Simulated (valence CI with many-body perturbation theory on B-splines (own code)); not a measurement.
Results of a calculation; reference values are marked as such.
Lr XCI: magnetic and hyperfine properties of the levels

Level of theory: configuration interaction combined with many-body perturbation theory (CI+MBPT): three valence electrons over a frozen Dirac-Fock core [Ne], a basis of 11 s, 11 p, 10 d, 8 f, 5 g, 2 h functions for each j, with the one-electron correlation potential Σ1, the two-electron term Σ2, the three-electron term Σ3, Breit, model QED; selected CI, second order for the rest, scaled by the run's own slope (own B-spline code, finite nucleus).

No measured spectrum was set against this ion. As an estimate, large intervals hold to a few tenths of a per cent, small ones and those within an open d or f shell to about a per cent.

A/g_I is the dipole constant over the nuclear g factor μ/I (μ in nuclear magnetons, uniformly magnetised nucleus), B/Q the quadrupole constant per barn. Both hold the static response of the core; the bare values leave it out. Large factors of s and p1/2 electrons are usually good to 5 to 10 %; those of open d and f shells near neutrality can be off by tens of per cent, and small factors of p3/2, d and f electrons come from cancelling terms and can be off by a factor of two or in sign, in half-filled shells by more. B is blank for J = 1/2, where it vanishes, and for nearly pure S terms. Energies count from the lowest level.

Levels are named by their leading jj configuration (3d3/2^4 stands for four electrons in 3d with j = 3/2), which in mixed levels can hold well under half, so a name can repeat and another be missing. Letters in brackets count levels of one name in rising energy.

```tsv
Level	E (Ry)	g	A/g_I (MHz)	A/g_I bare	B/Q (MHz/b)	B/Q bare
(3s^2 3p1/2) J=1/2	0.00	0.623	1.45e+07	1.42e+07		
(3s 3p1/2^2) J=1/2	21.69	1.997	3.70e+07	3.64e+07		
(3s^2 3p3/2) J=3/2	139.66	1.305	721000	715000	1580000	1570000
(3s 3p1/2 3p3/2) J=3/2 [a]	157.60	1.573	6690000	6580000	1310000	1290000
(3s 3p1/2 3p3/2) J=5/2	159.74	1.305	1.07e+07	1.05e+07	1460000	1450000
(3s 3p1/2 3p3/2) J=3/2 [b]	161.32	0.959	1820000	1800000	515000	513000
(3s 3p1/2 3p3/2) J=1/2	163.16	1.296	-1.60e+07	-1.57e+07		
(3s^2 3d3/2) J=3/2	166.78	0.843	-41600	-21300	477000	478000
(3s 3p1/2 3d3/2) J=3/2 [a]	180.95	0.588	-2580000	-2510000	367000	371000
(3s 3p1/2 3d3/2) J=5/2	183.27	0.987	1.05e+07	1.03e+07	229000	235000
(3p1/2^2 3p3/2) J=3/2	183.48	1.160	3230000	3180000	1040000	1030000
(3s 3p1/2 3d3/2) J=1/2	186.60	0.413	-1.65e+07	-1.62e+07		
(3s 3p1/2 3d3/2) J=3/2 [b]	188.27	1.250	7390000	7280000	547000	544000
(3s^2 3d5/2) J=5/2	192.48	1.174	193000	200000	303000	306000
(3p1/2^2 3d3/2) J=3/2	207.00	0.768	394000	400000	288000	294000
(3s 3p1/2 3d5/2) J=5/2 [a]	210.83	1.337	3250000	3210000	284000	286000
(3s 3p1/2 3d5/2) J=7/2	212.64	1.211	7460000	7350000	189000	192000
(3s 3p1/2 3d5/2) J=5/2 [b]	213.81	1.019	-26500	-8700	264000	265000
(3s 3p1/2 3d5/2) J=3/2	214.11	1.113	-9950000	-9760000	161000	162000
(3p1/2^2 3d5/2) J=5/2	236.52	1.175	126000	144000	256000	259000
(3s 3p3/2^2) J=5/2	298.49	1.430	7990000	7870000	128000	127000
(3s 3p3/2^2) J=1/2	302.79	1.942	3.71e+07	3.65e+07		
(3s 3p3/2^2) J=3/2	303.59	1.175	-6570000	-6440000	-107000	-106000
(3s 3p3/2 3d3/2) J=5/2 [a]	320.71	1.191	5930000	5840000	111000	110000
(3p1/2 3p3/2^2) J=3/2	321.98	1.403	2700000	2660000	-118000	-119000
(3s 3p3/2 3d3/2) J=1/2 [a]	323.08	2.119	2.32e+07	2.28e+07		
(3s 3p3/2 3d3/2) J=3/2 [a]	323.35	1.229	-920000	-891000	102000	98000
(3s 3p3/2 3d3/2) J=7/2	323.86	1.182	5750000	5660000	1850000	1840000
(3p1/2 3p3/2^2) J=1/2	324.12	0.623	5510000	5430000		
(3s 3p3/2 3d3/2) J=5/2 [b]	324.50	1.109	784000	787000	944000	935000
(3s 3p3/2 3d3/2) J=3/2 [b]	327.52	1.012	2070000	2050000	-755000	-746000
(3s 3p3/2 3d3/2) J=5/2 [c]	328.72	1.000	-153000	-136000	614000	615000
(3s 3p3/2 3d3/2) J=1/2 [b]	329.76	0.614	1.09e+07	1.08e+07		
(3p1/2 3p3/2 3d3/2) J=5/2 [a]	343.20	0.943	3730000	3680000	-105000	-102000
(3p1/2 3p3/2 3d3/2) J=3/2 [a]	344.30	0.857	2060000	2040000	-867000	-858000
(3p1/2 3p3/2 3d3/2) J=1/2 [a]	344.71	0.164	7320000	7200000		
(3p1/2 3p3/2 3d3/2) J=7/2	345.27	0.986	2500000	2480000	1820000	1810000
(3s 3d3/2^2) J=3/2	347.22	0.810	-4340000	-4250000	81000	79000
(3p1/2 3p3/2 3d3/2) J=5/2 [b]	347.65	1.076	1060000	1050000	1110000	1100000
(3p1/2 3p3/2 3d3/2) J=1/2 [b]	348.13	1.716	1.22e+07	1.20e+07
```

Timing: the calculation behind this took 69 s of wall time on one thread of Arm Neoverse V1. The host was shared with other jobs.
